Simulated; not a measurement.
Isolated molecules relaxed with PBE0-D4/def2-TZVP; ΔE leaves out vibrations. CBS: MP2 limit from def2 TZ/QZ plus the TZ coupled-cluster correction, frozen cores. DFT in def2-TZVPP. B3LYP here is the variant with VWN-RPA as its local correlation; programs differ in this.

Consider the formal exchange of groups at the Si–Si bond: trisilane + `FC1O[SiH2]1` → `FC1([SiH3])O[SiH2]1` + disilane.

| level | ΔE (kcal/mol) | difference from CCSD(T)/CBS |
| --- | --- | --- |
| PBE-D4 | 6.7 | 2.2 |
| r2SCAN-D4 | 5.4 | 0.9 |
| B3LYP-D4 | 4.3 | -0.2 |
| ωB97X-V | 4.8 | 0.3 |
| ωB97M-V | 3.7 | -0.8 |
| B2PLYP | 4.2 | -0.3 |
| PBE | 6.8 | 2.3 |
| r2SCAN | 5.5 | 1.0 |
| B3LYP | 4.6 | 0.1 |
| MP2/def2-TZVPP | 4.0 | -0.5 |
| SCS-MP2/def2-TZVPP | 3.5 | -1.0 |
| CCSD/def2-TZVPP | 5.0 | 0.5 |
| CCSD(T)/def2-TZVPP | 4.8 | 0.3 |
| MP2/def2-QZVPP | 3.8 | -0.7 |
| HF/CBS(def2) | 4.3 | -0.2 |
| MP2/CBS(def2) | 3.7 | -0.8 |
| CCSD(T)/CBS | 4.5 | 0 |

Largest T1 diagnostic among the species: 0.015.

CCSD(T)/CBS has its own doubt, a few kJ/mol and more with outer-core shells, so smaller differences from it don't rank the levels.

Wall times of runs on species here (7 to 11 atoms): PBE-D4/def2-TZVPP single point (4 runs), 1.1 to 4.9 s each; PBE0-D4/def2-TZVP vibrational analysis (3 runs), 20 to 78 s each. They ran on 2 to 4 threads of Arm Neoverse V1 or Intel Xeon 6975P-C (where recorded). Some hosts were shared, so the times are rough. The program was a development build.
